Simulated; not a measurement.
Reactions of `[AlH2][CH2][InH2]`.

Computed with an electronic-structure code on PBE0-D4/def2-TZVP structures; ΔE is electronic, products minus reactants. CCSD(T)/CBS adds triple-zeta CCSD(T) − MP2 to the extrapolated MP2 energy (def2 sets, frozen cores). This one scheme is used for every species. def2 core potentials past Kr. For In, Sb outer-core shells are correlated without core-valence functions, which leaves a few kJ/mol of doubt a bond. One conformer a species, not always the lowest. Close contacts that the SMILES don't draw, and that count in the energies: Cl···Al 2.46 Å in `[AlH2][C]1(Cl)C[SiH2]1`.

Question: Order these by ΔE at CCSD(T)/CBS, lowest first. (Estimate.)
A. `[AlH2][CH2][InH2]` + H–F → `F[CH2][AlH2]` + `[InH3]`
B. `[AlH2][CH2][InH2]` + `CO[SiH](O)[SiH3]` → `O[SiH]([SiH3])[O][AlH2]` + `C[CH2][InH2]`
C. `[AlH2][CH2][InH2]` + `ClC1C[SiH2]1` → `[AlH2][C]1(Cl)C[SiH2]1` + `[CH3][InH2]`
D. `[AlH2][CH2][InH2]` + `[SiH3]S` → `[AlH2][S][SiH3]` + `[CH3][InH2]`
E. `[AlH2][CH2][InH2]` + `NB(O)F` → `OB(F)[NH][AlH2]` + `[CH3][InH2]`
F. `[AlH2][CH2][InH2]` + `FC(Cl)Cl` → `Cl[CH](Cl)[InH2]` + `F[CH2][AlH2]`
G. `[AlH2][CH2][InH2]` + `[CH3][Sb]([NH2])[SiH3]` → `[NH2][Sb]([SiH3])[InH2]` + `C[CH2][AlH2]`

Answer: B (-42.7 kcal/mol), D (-24.5 kcal/mol), E (-18.7 kcal/mol), G (-10.9 kcal/mol), C (+1.0 kcal/mol), F (+14.7 kcal/mol), A (+32.9 kcal/mol).

Largest T1 diagnostic: 0.015, for `[NH2][Sb]([SiH3])[InH2]`.

Wall-clock times of runs on species here: PBE0-D4/def2-TZVP vibrational analysis (17 runs), 1.2 s to 4.1 min each. They ran on 2 to 4 threads of various AMD EPYC, Arm Neoverse and Intel Xeon processors (where recorded), plus one NVIDIA H100 GPU for one of the runs. Some shared hosts and GPUs; development build.
